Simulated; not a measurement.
Isolated molecules relaxed with PBE0-D4/def2-TZVP; ΔE leaves out vibrations. CCSD(T)/CBS adds triple-zeta CCSD(T) − MP2 to the extrapolated MP2 energy (def2 sets, frozen cores). DFT in def2-TZVPP. B3LYP here is the variant with VWN-RPA as its local correlation; programs differ in this. One conformer a species, not always the lowest.

Reaction (redistribution): `OB(O)O[SiH3]` + `BN(C)[SiH2]C` → `BN([SiH3])[SiH2]C` + `COB(O)O`

```json
{"level": "PBE-D4", "ΔE (kJ/mol)": "63.8", "difference from CCSD(T)/CBS": "-4.2"}
{"level": "PBE0-D4", "ΔE (kJ/mol)": "64.5", "difference from CCSD(T)/CBS": "-3.5"}
{"level": "B3LYP-D4", "ΔE (kJ/mol)": "66.6", "difference from CCSD(T)/CBS": "-1.4"}
{"level": "PBE", "ΔE (kJ/mol)": "65.4", "difference from CCSD(T)/CBS": "-2.6"}
{"level": "LC-ωPBE", "ΔE (kJ/mol)": "66.2", "difference from CCSD(T)/CBS": "-1.8"}
{"level": "CCSD(T)/def2-SVP", "ΔE (kJ/mol)": "63.1", "difference from CCSD(T)/CBS": "-4.9"}
{"level": "HF/def2-TZVPP", "ΔE (kJ/mol)": "68.7", "difference from CCSD(T)/CBS": "0.7"}
{"level": "MP2/def2-TZVPP", "ΔE (kJ/mol)": "70.1", "difference from CCSD(T)/CBS": "2.1"}
{"level": "SCS-MP2/def2-QZVPP", "ΔE (kJ/mol)": "69.8", "difference from CCSD(T)/CBS": "1.8"}
{"level": "HF/CBS(def2)", "ΔE (kJ/mol)": "69.1", "difference from CCSD(T)/CBS": "1.1"}
{"level": "CCSD(T)/CBS", "ΔE (kJ/mol)": "68.0", "difference from CCSD(T)/CBS": "0"}
```

Largest T1 diagnostic among the species: 0.012.

Leaving LDA and LC-ωPBE aside and taking each functional with its dispersion term where it has one, the values, not all of them listed here, spread over 7.1 kJ/mol, from revPBE-D4 to B2PLYP. At CCSD(T), def2-SVP lies −4.9 kJ/mol from the extrapolated value and def2-TZVPP −0.5 kJ/mol.

CCSD(T)/CBS has its own doubt, a few kJ/mol and more with outer-core shells, so smaller differences from it don't rank the levels.

Wall-clock times of runs on species here (10 to 15 atoms): revPBE-D4/def2-TZVPP single point (4 runs), 1.2 to 3.5 s each on 2 to 4 threads, plus one NVIDIA H100 GPU for one of the runs; PBE0-D4/def2-TZVP vibrational analysis (4 runs), 72 s to 3.4 min each on 2 to 4 threads, plus one NVIDIA H100 GPU for one of the runs. They ran on various AMD EPYC and Arm Neoverse processors. The hosts and some GPUs were shared with other jobs. The program was a development build.
